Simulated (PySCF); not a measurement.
Electronic absorption of C9H9N

Compound: C₉H₉N.
Geometry (PBE0-D3(BJ)/def2-SVP, Å), atoms numbered from 1 in this order:
```
atom  x, y, z in Å
C1     3.9280    1.1755    1.3605
C2     2.9422    0.6466    0.8942
C3     1.7840    0.0256    0.3319
C4     1.8362   -0.3061   -1.0671
N5     1.8561   -0.5708   -2.1955
C6     0.6709   -0.2439    1.0560
C7    -0.5803   -0.8612    0.5312
C8    -1.7113    0.1473    0.4815
C9    -2.7592    0.0533    1.3067
C10   -1.5680    1.2345   -0.5389
H11    4.8035    1.6426    1.7731
H12    0.6803    0.0501    2.1102
H13   -0.8668   -1.6954    1.1913
H14   -0.4037   -1.2727   -0.4762
H15   -3.5762    0.7792    1.2706
H16   -2.8407   -0.7550    2.0389
H17   -0.6415    1.8109   -0.3800
H18   -1.4981    0.8098   -1.5543
H19   -2.4161    1.9318   -0.5105
```

Theory: TDDFT wB97X-D/def2-SVPD, vertical, gas phase, core orbitals frozen in the response in PySCF 2.14.0, density-fitted response routines.

| state | E (eV) | λ (nm) | f | main configurations (H = HOMO, L = LUMO) |
| --- | --- | --- | --- | --- |
| S1 | 5.16 | 240.3 | 0.419 | H→L (92%) |
| S2 | 5.31 | 233.3 | 0.0074 | H-1→L (52%), H-2→L (41%) |
| S3 | 5.49 | 225.9 | 0.0017 | H-2→L (49%), H-1→L (44%) |
| S4 | 6.02 | 206.1 | 0.0001 | H→L+1 (57%), H→L+2 (12%) |
| S5 | 6.52 | 190.1 | 0.098 | H-3→L (62%), H-2→L+1 (10%) |
| S6 | 6.62 | 187.4 | 0.0039 | H-4→L (80%) |
| S7 | 7.10 | 174.7 | 0.0004 | H-3→L+1 (20%), H→L+6 (14%), H→L+9 (13%) |
| S8 | 7.25 | 170.9 | 0.0071 | H→L+5 (36%), H-3→L (23%), H-2→L+1 (11%) |
| S9 | 7.36 | 168.4 | 0.057 | H→L+3 (46%), H→L+2 (12%), H-1→L+4 (10%) |
| S10 | 7.40 | 167.5 | 0.324 | H-1→L+2 (46%), H-1→L+1 (16%), H→L+3 (8%) |

Triplets (Tamm–Dancoff): T1 3.15 eV, H→L (82%), H-1→L (9%); T2 4.30 eV, H-1→L+2 (33%), H-1→L (28%), H-1→L+1 (18%); T3 5.13 eV, H-2→L (75%); T4 5.22 eV, H-3→L (50%), H→L+5 (19%).

The lowest singlet comes at 240 nm (498 kJ/mol) in the ultraviolet; it is strong; its leading configuration is HOMO→LUMO (92%). The lowest level is also the most intense of those listed (f = 0.419). Löwdin shares by element: HOMO carbon 68% or more (atoms not listed hold the other 32%); LUMO carbon 57% or more, nitrogen 9% (atoms not listed hold the other 34%). Weighted by f, the mean energy of these states is 6.26 eV. The listed states span 2.24 eV, and the widest gap between neighbours is 0.53 eV (S3 to S4). The oscillator strengths of these states sum to 0.919; summed over the whole spectrum of an exact calculation they would give the number of electrons, 70 (Thomas–Reiche–Kuhn). No computed singlet lies in the visible range (380 to 750 nm); the lowest, at 240 nm, stands 1.90 eV above its violet end (3.26 eV); a Tamm–Dancoff triplet lies at 394 nm, without intensity as long as spin–orbit coupling is left out. The vertical ionisation energy (ΔSCF) is 9.35 eV, 1.95 eV above S10. Only the lowest 10 singlets were computed, as vertical energies without vibronic structure.

One conformer stands for the species.

The TDDFT wB97X-D/def2-SVPD run behind this (19 atoms in its input) needed 7.5 min on one thread (processor not recorded).
